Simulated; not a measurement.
Results of a calculation; reference values are marked as such.
Kinetic energies: the exact non-interacting value of the Kohn-Sham orbitals and orbital-free approximations, as 100 (|E| - |E exact|)/|E exact|, negative where the magnitude is too small. Species: Am [Rn] 5f7 7s2; Sn4+ [Kr] 4d10. Code: a radial shooting solver on a logarithmic mesh with Libxc functionals. Model: non-relativistic Kohn-Sham, exchange-only LDA, spin-polarised, spherical densities, point nucleus. Every spin shell is full or empty, so the densities are truly spherical. Functionals are evaluated on that one density, not self-consistently.

exact (hartree): Am 27679.9; Sn4+ 6011.99
Thomas-Fermi: Am -4.35; Sn4+ -5.29
von Weizsacker: Am -66.61; Sn4+ -58.45
TF + vW: Am +29.04; Sn4+ +36.26
TF + vW/9: Am -0.64; Sn4+ -0.68
TF + vW/5: Am +2.32; Sn4+ +3.02
LC94: Am +0.04; Sn4+ +0.07
APBEK: Am +0.06; Sn4+ +0.12
revAPBEK: Am +0.18; Sn4+ +0.30
Perdew 92: Am -0.64; Sn4+ -0.67
Thakkar: Am -0.81; Sn4+ -0.57
Pearson: Am -0.78; Sn4+ -0.92
LKT: Am +14.92; Sn4+ +19.19
PG1: Am +11.61; Sn4+ +15.08
DePristo-Kress: Am -0.19; Sn4+ -0.10
Ernzerhof: Am -0.45; Sn4+ -0.40

Of two timed runs behind this, the shorter needed 0.16 s of wall time and the longer 0.28 s, on one thread (processor not recorded).
